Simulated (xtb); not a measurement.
HCl$_{2}$Si, charge +1, singlet, from a rough starting geometry (a state made from the parent by changing its charge); xtb with GFN2-xTB.

The xtb input:
```
$ xtb mol.xyz --gfn 2 --chrg 1 --opt vtight --json

# file mol.xyz
4

Cl    -1.71156213    -0.85040177     0.00388026
Si     0.00162656     0.09322240     0.00516387
Cl     1.72419615    -0.83504349    -0.01657969
H     -0.04824943     1.53481108    -0.01962042
```

**Question.** Predict the main parts of the log of this xtb run.

**Answer.** 
```
   ID    Z sym.   atoms
    1   17 Cl     1, 3
    2   14 Si     2
    3    1 H      4

           -------------------------------------------------
          |                Calculation Setup                |
           -------------------------------------------------

           -------------------------------------------------
          |                 G F N 2 - x T B                 |
           -------------------------------------------------

          ...................................................
          :                      SETUP                      :
          :.................................................:
          :  # basis functions                  31          :
          :  # atomic orbitals                  28          :
          :  # shells                           10          :
          :  # electrons                        18          :
          :  max. iterations                   250          :
          :  Hamiltonian                  GFN2-xTB          :
          :  restarted?                      false          :
          :  GBSA solvation                  false          :
          :  PC potential                    false          :
          :  electronic temp.          300.0000000     K    :
          :  accuracy                    1.0000000          :
          :  -> integral cutoff          0.2500000E+02      :
          :  -> integral neglect         0.1000000E-07      :
          :  -> SCF convergence          0.1000000E-05 Eh   :
          :  -> wf. convergence          0.1000000E-03 e    :
          :  Broyden damping             0.4000000          :
          :  net charge                          1          :
          :  unpaired electrons                  0          :
          ...................................................

 iter      E             dE          RMSdq      gap      omega  full diag
   1    -10.9801034 -0.109801E+02  0.175E+01    4.68       0.0  T
   2    -10.9970605 -0.169571E-01  0.122E+01    4.20       1.0  T
   3    -10.9975561 -0.495617E-03  0.266E+00    4.23       1.0  T
   4    -11.0017617 -0.420557E-02  0.125E+00    4.15       1.0  T
   5    -11.0000928  0.166884E-02  0.109E+00    4.61       1.0  T
   6    -11.0024895 -0.239671E-02  0.265E-01    4.29       1.0  T
   7    -11.0026494 -0.159846E-03  0.187E-01    4.35       1.0  T
   8    -11.0025268  0.122600E-03  0.227E-01    4.29       1.0  T
   9    -11.0026569 -0.130114E-03  0.157E-02    4.35       3.2  T
  10    -11.0026572 -0.288142E-06  0.130E-02    4.35       3.9  T
  11    -11.0026572  0.150064E-08  0.135E-02    4.34       3.7  T
  12    -11.0026575 -0.361486E-06  0.147E-03    4.35      34.0  T
  13    -11.0026575  0.292760E-07  0.387E-03    4.35      12.9  T
  14    -11.0026575 -0.340918E-07  0.850E-04    4.35      58.8  T
  15    -11.0026575 -0.111553E-08  0.656E-04    4.35      76.2  T

   *** convergence criteria satisfied after 15 iterations ***

         :::::::::::::::::::::::::::::::::::::::::::::::::::::
         ::                     SUMMARY                     ::
         :::::::::::::::::::::::::::::::::::::::::::::::::::::
         :: total energy             -10.969286084958 Eh    ::
         :: gradient norm              0.019240444328 Eh/a0 ::
         :: HOMO-LUMO gap              4.346038790783 eV    ::
         ::.................................................::
         :: SCC energy               -11.002657290560 Eh    ::
         :: -> isotropic ES            0.125567278557 Eh    ::
         :: -> anisotropic ES         -0.014688203887 Eh    ::
         :: -> anisotropic XC         -0.016849330189 Eh    ::
         :: -> dispersion             -0.002494329484 Eh    ::
         :: repulsion energy           0.033371205602 Eh    ::
         :: add. restraining           0.000000000000 Eh    ::
         :: total charge               1.000000000000 e     ::
         :::::::::::::::::::::::::::::::::::::::::::::::::::::

[...]
 * total energy  :   -10.9692861 Eh     change       -0.9683330E-09 Eh
 * total energy  :   -10.9698076 Eh     change       -0.5215638E-03 Eh
 * total energy  :   -10.9698181 Eh     change       -0.1044076E-04 Eh
 * total energy  :   -10.9698196 Eh     change       -0.1510703E-05 Eh
 * total energy  :   -10.9698196 Eh     change       -0.4734902E-07 Eh
   *** GEOMETRY OPTIMIZATION CONVERGED AFTER 5 ITERATIONS ***
         :: total energy             -10.969819648567 Eh    ::
[...]
          |                Property Printout                |
           -------------------------------------------------

    * Orbital Energies and Occupations

         #    Occupation            Energy/Eh            Energy/eV
      -------------------------------------------------------------
         1        2.0000           -1.2781785             -34.7810
         2        2.0000           -1.2525168             -34.0827
         3        2.0000           -0.9081799             -24.7128
         4        2.0000           -0.7091542             -19.2971
         5        2.0000           -0.7039418             -19.1552
         6        2.0000           -0.6813918             -18.5416
         7        2.0000           -0.6683450             -18.1866
         8        2.0000           -0.6615814             -18.0025
         9        2.0000           -0.6593330             -17.9414 (HOMO)
        10                         -0.4957491             -13.4900 (LUMO)
        11                         -0.4100815             -11.1589
        12                         -0.3876576             -10.5487
        13                         -0.3488218              -9.4919
        14                         -0.3144258              -8.5560
        15                         -0.2508817              -6.8268
        16                         -0.2156564              -5.8683
        17                         -0.2145895              -5.8393
        18                         -0.2086331              -5.6772
        19                         -0.2085465              -5.6748
        20                         -0.2069542              -5.6315
       ...                                ...                  ...
        28                          0.7076356              19.2557
      -------------------------------------------------------------
                  HL-Gap            0.1635839 Eh            4.4513 eV
             Fermi-level           -0.5775411 Eh          -15.7157 eV

     #   Z          covCN         q      C6AA      α(0)
     1  17 Cl       0.807     0.175    93.985    14.830
     2  14 Si       2.534     0.523   174.441    28.959
     3  17 Cl       0.807     0.176    93.984    14.830
     4   1 H        0.922     0.126     1.568     1.958

 Mol. C6AA /au·bohr⁶  :       1118.577572
 Mol. C8AA /au·bohr⁸  :      56775.821765
 Mol. α(0) /au        :         60.577700

Wiberg/Mayer (AO) data.
largest (>0.10) Wiberg bond orders for each atom

 ---------------------------------------------------------------------------
     #   Z sym  total        # sym  WBO       # sym  WBO       # sym  WBO
 ---------------------------------------------------------------------------
     1  17 Cl   1.794 --     2 Si   1.632
     2  14 Si   4.115 --     3 Cl   1.632     1 Cl   1.632     4 H    0.851
     3  17 Cl   1.794 --     2 Si   1.632
     4   1 H    0.984 --     2 Si   0.851
 ---------------------------------------------------------------------------

Topologies differ in total number of bonds
Writing topology from bond orders to xtbtopo.mol

molecular dipole:
                 x           y           z       tot (Debye)
 q only:       -0.015      -0.115      -0.004
   full:       -0.012      -0.338       0.003       0.861
molecular quadrupole (traceless):
                xx          xy          yy          xz          yz          zz
 q only:        2.728       0.033       0.060      -0.021      -0.009      -2.789
  q+dip:        5.577       0.071       0.021      -0.042      -0.012      -5.598
   full:        3.749       0.066      -1.325      -0.024       0.023      -2.425

optimized geometry written to: xtbopt.xyz

           -------------------------------------------------
          | TOTAL ENERGY              -10.969819648567 Eh   |
          | GRADIENT NORM               0.001971991568 Eh/α |
          | HOMO-LUMO GAP               4.451343841535 eV   |
           -------------------------------------------------

normal termination of xtb
```
